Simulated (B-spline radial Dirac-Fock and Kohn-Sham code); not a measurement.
In the model described below, an L1 (2s) vacancy in the Md⁶⁺ ion, configuration [Rn] 5f9, lives for 0.037 fs, which corresponds to a natural width of 17.7 eV. Out of 1000 such holes, about 227 decay by emitting a photon, 638 by a Coster-Kronig transition that moves the hole within the L shell, and the rest by ordinary Auger emission. The strongest X-ray line is Lβ4 (L1-M2) at 21386.8 eV, with 36 % of the radiative rate. The strongest electron group is L1-L3M5 near 2171 eV, with 28 % of the non-radiative rate. The Coster-Kronig yields by final subshell (the deeper hole where both stay in the shell) are L2 0.044, L3 0.594. Independent-particle models tend to overestimate Coster-Kronig rates.

Calculated with a radial B-spline solver, using one-electron (LDA, Dirac) transition rates at Dirac-Fock energies.
